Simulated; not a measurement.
Reactions of CH8OSi2, SMILES `C[SiH](O)[SiH3]`.

Isolated molecules relaxed with PBE0-D4/def2-TZVP; ΔE leaves out vibrations. CCSD(T)/CBS adds triple-zeta CCSD(T) − MP2 to the extrapolated MP2 energy (def2 sets, frozen cores). This one scheme is used for every species, atoms too. DFT in def2-TZVPP. Open shells (•) are unrestricted, without spin–orbit coupling. Spin–orbit coupling would lower the free atoms: a little for C, O, Si. Elements past krypton have def2 core potentials. For Br, Ga, I, Te outer-core shells are correlated without core-valence functions, so the limit isn't a true one: a few kJ/mol of doubt a bond, and 10 to 20 or more in all where bonds break to atoms. Scalar relativity is left out up to krypton. One conformer a species, not always the lowest.

```tsv
reaction	CCSD(T)/CBS(def2) (kJ/mol)
`C[SiH](O)[SiH3]` + HBr → `C[SiH](O)Br` + SiH₄	-122
`C[SiH](O)[SiH3]` + `O[SiH](O)F` → `C[Si@H](O)O[Si@@H](O)F` + SiH₄	-150
`C[SiH](O)[SiH3]` + PH₃ → `O[SiH]([SiH3])P` + CH₄	?
`C[SiH](O)[SiH3]` → `C[SiH3]` + `O[SiH]`	183
`C[SiH](O)[SiH3]` + H₂Te → `O[SiH]([SiH3])[TeH]` + CH₄	-79
`C[SiH](O)[SiH3]` → C• + 8 H• + O• + 2 Si•	4098
`C[SiH](O)[SiH3]` → `C[Si]O` + SiH₄	?
`C[SiH](O)[SiH3]` + `CO[SiH](O)F` → `CO[SiH](F)O[SiH3]` + `C[SiH2]O`	?
`C[SiH](O)[SiH3]` + `[SiH3]CI` → `[SiH3]C([SiH3])I` + `C[SiH2]O`	-15
`C[SiH](O)[SiH3]` + `[OH][Ga]([Cl])[Cl]` → `[SiH3][O][Ga]([Cl])[Cl]` + `C[SiH2]O`	-104
```

Problem. Fill in the missing values. (Estimate.)

Solution. The program gave: `C[SiH](O)[SiH3]` + PH₃ → `O[SiH]([SiH3])P` + CH₄: -29.3 kJ/mol; `C[SiH](O)[SiH3]` → `C[Si]O` + SiH₄: +174.4 kJ/mol; `C[SiH](O)[SiH3]` + `CO[SiH](O)F` → `CO[SiH](F)O[SiH3]` + `C[SiH2]O`: -110.5 kJ/mol.

Largest T1 diagnostic: 0.016, for `O[SiH]`.

Wall-clock times of runs on species here (2 to 14 atoms): PBE0-D4/def2-TZVPP single point (21 runs), 0.25 to 10 s each on 2 to 4 threads, plus one NVIDIA H100 GPU for 2 of the runs; PBE0-D4/def2-TZVP vibrational analysis (17 runs), 1.5 s to 2.8 min each on 2 to 4 threads. They ran on various AMD EPYC, Arm Neoverse and Intel Xeon processors (where recorded). Some hosts and some GPUs were shared, and the program was a development build.
